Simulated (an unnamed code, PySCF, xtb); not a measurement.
Energy difference R1 + 3 R2 → P1, each structure at its B3LYP-D3(BJ)/def2-SVP stationary point, reached from a drawn start (curvature not checked).
R1, C6H6 (SMILES c1ccccc1) (charge 0, multiplicity 1):
```xyz
12

C     -0.7994     1.1468     0.0333
C     -1.3922    -0.1163    -0.0580
C     -0.5928    -1.2631    -0.0913
C      0.7994    -1.1468    -0.0333
C      1.3922     0.1163     0.0580
C      0.5928     1.2631     0.0913
H     -1.4241     2.0431     0.0593
H     -2.4804    -0.2072    -0.1034
H     -1.0562    -2.2503    -0.1627
H      1.4241    -2.0431    -0.0593
H      2.4804     0.2072     0.1034
H      1.0562     2.2503     0.1627
```
P1, C6H12 (SMILES C1CCCCC1) (charge 0, multiplicity 1):
```xyz
18

C     -0.680     1.131    -0.673
C      0.754     1.267    -0.146
C      1.473    -0.087    -0.122
C      0.680    -1.131     0.673
C     -0.754    -1.267     0.146
C     -1.473     0.087     0.122
H     -0.646     0.825    -1.736
H     -1.193     2.106    -0.647
H      1.320     1.991    -0.755
H      0.723     1.677     0.880
H      1.602    -0.446    -1.160
H      2.488     0.024     0.297
H      1.193    -2.106     0.647
H      0.646    -0.825     1.736
H     -1.320    -1.991     0.755
H     -0.723    -1.677    -0.880
H     -1.602     0.446     1.160
H     -2.488    -0.024    -0.297
```
R2: H2 (SMILES [H][H]), charge 0, multiplicity 1.

```
level                     reaction energy (kcal/mol)  minus CCSD(T)/cc-pVTZ
------------------------  --------------------------  ---------------------
GFN1-xTB                                     -115.87                 -45.39
GFN2-xTB                                      -99.90                 -29.41
HF/cc-pVDZ                                    -72.78                  -2.30
HF/cc-pVTZ                                    -68.44                   2.05
HF/cc-pVQZ                                    -67.67                   2.81
SVWN5/def2-TZVPP                              -87.14                 -16.66
PBE/def2-TZVPP                                -64.16                   6.32
PBE-D3(BJ)/def2-TZVPP                         -66.95                   3.54
PBE-D4/def2-TZVPP                             -66.49                   3.99
BLYP/def2-TZVPP                               -46.21                  24.28
BLYP-D3(BJ)/def2-TZVPP                        -51.35                  19.13
BLYP-D4/def2-TZVPP                            -51.16                  19.33
r2SCAN/def2-TZVPP                             -66.74                   3.74
r2SCAN-D3(BJ)/def2-TZVPP                      -67.62                   2.86
r2SCAN-D4/def2-TZVPP                          -67.46                   3.02
B3LYP/def2-TZVPP                              -57.95                  12.54
B3LYP-D3(BJ)/def2-TZVPP                       -62.10                   8.38
B3LYP-D4/def2-TZVPP                           -61.48                   9.01
PBE0/def2-TZVPP                               -74.45                  -3.96
PBE0-D3(BJ)/def2-TZVPP                        -76.77                  -6.29
PBE0-D4/def2-TZVPP                            -76.44                  -5.96
M06-2X/def2-TZVPP                             -69.41                   1.07
wB97X-V/def2-TZVPP                            -78.11                  -7.63
wB97M-V/def2-TZVPP                            -72.20                  -1.72
MP2/cc-pVDZ                                   -69.20                   1.29
MP2/cc-pVTZ                                   -66.79                   3.69
MP2/cc-pVQZ                                   -66.05                   4.43
SCS-MP2/cc-pVDZ                               -71.20                  -0.71
SCS-MP2/cc-pVTZ                               -68.03                   2.45
SCS-MP2/cc-pVQZ                               -67.28                   3.20
CCSD/cc-pVDZ                                  -76.53                  -6.05
CCSD/cc-pVTZ                                  -74.86                  -4.38
CCSD(T)/cc-pVDZ                               -72.30                  -1.81
CCSD(T)/cc-pVTZ                               -70.48                   0.00
```

 The comparison column counts from a level with limits of its own.

P less R. No zero-point or thermal terms.

Correlated levels freeze the cores.

Codes used: unnamed code (Gaussian basis) for Hartree–Fock, density functionals and correlated methods; PySCF for M06-2X and the D3/D4 terms; xtb for the GFN methods. No computed number here is a measurement.

The unnamed code is a quantum-chemistry and plane-wave program.
